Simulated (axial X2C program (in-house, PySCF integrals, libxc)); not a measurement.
## Fm⁺: configurations by level of theory

Computed with an axial X2C code built on PySCF integrals, basis dyall-cv3z (cores contracted in-house), spin-free (one-electron X2C) and two-component (2c, atomic mean-field Coulomb and Gaunt terms). Energies in eV from the lowest row of each column (rows without correlated energies are left out; n/a marks j-coupled starts, which PBE0 does not hold); electrons by l are Mulliken totals of the Hartree–Fock solution, and PBE0 can relax to another configuration under the same block occupation. Coupled cluster uses truncated natural virtuals with an MP2 remainder. Frozen shells in the correlated columns: 5 s, 4 p, 3 d, 1 f.

Spin-free determinants:

```tsv
electrons by l	M_S, M_L	HF	MP2	CCSD(T)	PBE0
s13 p30 d30 f26	3/2, 4	0.05	0.04	0.00	0.02
s13 p30 d30 f26	3/2, 5	0.00	0.00	0.00	0.27
s13 p30 d30 f26	1/2, 4	0.11	0.12	0.09	0.12
s13 p30 d30 f26	1/2, 5	0.06	0.09	0.09	0.37
s13 p30 d30 f26	3/2, 2	0.17	0.14	0.10	0.01
s13 p30 d30 f26	3/2, 3	0.26	0.19	0.14	0.00
s13 p30 d30 f26	3/2, 0	0.27	0.24	0.16	0.14
s13 p30 d30 f26	1/2, 0	0.33	0.32	0.25	0.25
```

Two-component determinants:

```
 electrons by l  2M_J    HF   MP2  CCSD(T)  PBE0
s13 p30 d30 f26    13  0.00  0.00     0.00  0.16
s13 p30 d30 f26    11  0.14  0.11     0.06  0.00
s13 p30 d30 f26    11  0.06  0.09     0.09  0.27
s13 p30 d30 f26     7  0.26  0.22     0.13  0.14
s13 p30 d30 f26     9  0.19  0.19     0.14  0.10
s13 p30 d30 f26     9  0.33  0.25     0.17  0.08
s13 p30 d30 f26     5  0.30  0.27     0.18  0.21
s13 p30 d30 f26     7  0.38  0.32     0.24  0.16
```

Tabulated ground level (NIST Atomic Spectra Database, from theory): J = 13/2; in such heavy atoms levels mix terms and configurations.

Spin-free rows of one term, and 2c rows of one J level, should be degenerate; broken spherical symmetry, the missing current term of PBE0 and determinants that mix terms or J levels spread them. The search is wide but not exhaustive and can miss a configuration; gaps between s and d configurations can be off by some tenths of an eV with this basis and core.

The run took 15 min on 1 thread of Arm Neoverse V2, with other jobs on the host.
